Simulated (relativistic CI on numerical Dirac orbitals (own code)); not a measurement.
**Sensitivity of the levels of Sg LXI to α and to the nuclear radius**

Computed by Dirac-Coulomb-Breit CI, separate exchange-only KLI orbitals for each configuration, derivatives by finite differences, unscaled Slater integrals, QED left out (own radial code, finite nucleus).

Configurations in the expansion (outside the closed core [Ar] 3d10): 4s2 4p6 4d10, 4s2 4p6 4d9 4f, 4s2 4p5 4d10 4f, 4s 4p6 4d10 4f, 4s2 4p6 4d9 5s, 4s2 4p6 4d9 5p. Double excitations out of closed p, d and f shells are left out; levels of such configurations are missing from the list, as are those of other unlisted configurations, and high levels can miss mixing partners.

With x = (α/α₀)² − 1 an excitation energy changes as ω = ω₀ + qx; K = 2q/ω₀ is the relative enhancement. Terms are leading LS components, so labels can repeat. The field-shift factor is F = δν/δ⟨r²⟩ for the transition from the lowest level.

Lowest level 4s2 4p6 4d10 1S_0.

```csv
Level,ω₀ (cm⁻¹),q (cm⁻¹),K,F (GHz/fm²)
4s2 4p6 4d9 4f 3P°_0,2798499,25460,0.0182,307
4s2 4p6 4d9 4f 3P°_1,2849262,34670,0.0243,311
4s2 4p6 4d9 4f 3H°_5,2892456,18690,0.0129,311
4s2 4p6 4d9 4f 3D°_2,2907127,25890,0.0178,311
4s2 4p6 4d9 4f 3F°_3,2944057,24130,0.0164,312
4s2 4p6 4d9 4f 3G°_4,2951359,21600,0.0146,313
4s2 4p6 4d9 4f 3H°_6,3146384,281000,0.179,373
4s2 4p6 4d9 4f 1D°_2,3162189,286400,0.181,374
4s2 4p6 4d9 4f 3F°_4,3217093,284700,0.177,374
4s2 4p6 4d9 4f 3G°_5,3240485,283500,0.175,378
4s2 4p6 4d9 4f 3D°_3,3249854,284800,0.175,378
4s2 4p6 4d9 4f 3D°_1,3380242,401300,0.237,400
4s2 4p6 4d9 4f 3H°_4,3787535,963100,0.509,492
```

At this charge energies of transitions that change n are usually good to better than 1 %, and those within a shell (Δn = 0) to a few per cent.
